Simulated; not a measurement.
Cu(NCMe)(vinyl) (C4H6CuN). Charge 0, multiplicity 1. Geometry r2SCAN-D4/def2-SVP; atoms count from 1.

Cartesian coordinates in Å:
```
C -1.457 -0.742 1.351
C -2.535 -1.320 2.124
C 2.180 1.207 -1.250
C 2.323 1.129 -2.588
Cu 0.777 0.455 -0.250
N -0.589 -0.277 0.730
H -2.409 -1.078 3.190
H -2.542 -2.415 2.008
H -3.503 -0.922 1.783
H 2.983 1.773 -0.741
H 1.606 0.599 -3.231
H 3.167 1.591 -3.127
```

Q: Estimate the Mulliken populations from the PBE0/def2-TZVP orbitals of the program.

A: 
```csv
atom,charge (e),d electrons
C1,0.00,–
C2,-0.25,–
C3,-0.11,–
C4,-0.36,–
Cu5,-0.28,9.73
N6,0.17,–
H7,0.18,–
H8,0.18,–
H9,0.18,–
H10,0.09,–
H11,0.10,–
H12,0.09,–
```
Mulliken values depend strongly on the basis.

Q: And the Mayer bond orders between heavy atoms (over 0.3)?

A: C3–Cu5 0.86 (1.88 Å); Cu5–N6 0.75 (1.83 Å); C1–C2 0.99 (1.45 Å); C1–N6 2.55 (1.16 Å); C3–C4 2.04 (1.35 Å).
